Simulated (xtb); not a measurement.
The xtb input:
```
$ xtb mol.xyz --gfn 0 --chrg 1 --ohess --json

# file mol.xyz
4

Br     2.15381486    -0.76656861     0.03488864
Ge     0.00000000     0.00000000     0.00000000
Br    -1.74104207    -1.48206826    -0.00304627
Br    -0.41277279     2.24863687    -0.03184237
```

**Question.** What does this run give for the zero-point energy, HOMO-LUMO gap, harmonic frequencies (imaginary ones negative), total energy at the end of the optimisation?

**Answer.** 
```yaml
zero_point_energy: 1.5 kcal/mol
HOMO-LUMO gap: 4.23 eV
harmonic frequencies (imaginary ones negative): 75, 75, 90, 212, 287, 287 cm⁻¹
total_energy_at_the_end_of_the_optimisation: -306.5498 eV
```
